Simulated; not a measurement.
Input (wB97M-V/def2-TZVPD):

Input:
```yaml
crystal:
  periodic: [false, false, false]
  atoms:
    - {symbol: Ta, position_ang: [0.65967430, -0.24623403, 0.01176553]}
    - {symbol: O, position_ang: [1.36412049, 0.04232104, -1.52187224]}
    - {symbol: Br, position_ang: [-1.68769108, 0.50390045, 0.32331699]}
basis:
  gaussian:
    orbitals: def2-TZVPD
hamiltonian:
  xc: {name: wB97M-V}
total_charge: 1
magnetization: {spin_polarized: true, initial_magnetization: 1}
```

Output:

```
Functional definition: wB97M-V
integrals: 0.10 GiB planned
1017 factors; their error is unknown
integrals: 0.13 GiB planned
215 factors; integrals over basis functions are off by at most 3.9e-5 eV
mean field: 1.21 GiB planned
mean field evaluation 1: about -73609.7201 eV, gradient 7.4e1 eV
mean field evaluation 2: about -73387.5003 eV, gradient 2.0e2 eV
mean field evaluation 4: about -73631.6389 eV, gradient 4.8e0 eV
mean field evaluation 8: about -73631.8781 eV, gradient 5.8e-1 eV
mean field evaluation 16: about -73632.1396 eV, gradient 1.2e-2 eV
mean field evaluation 32: about -73632.1396 eV, gradient 2.0e-5 eV
mean field -73632.13964806 eV, -2705.9312224093 hartree, gradient 2.0e-5 eV, S^2 0.756134; 3 other end points of the search recorded, 0 dependent functions left out
reference -73632.13970587 eV, -2705.9312245338 hartree; 28, 27 occupied and 112, 113 virtual orbitals, 1017 factors
Total energy: -73632.13970587 eV, -2705.9312245338 hartree
```

This state (charge 1, doublet) is run at the relaxed geometry of the species with charge 0 and multiplicity 3.
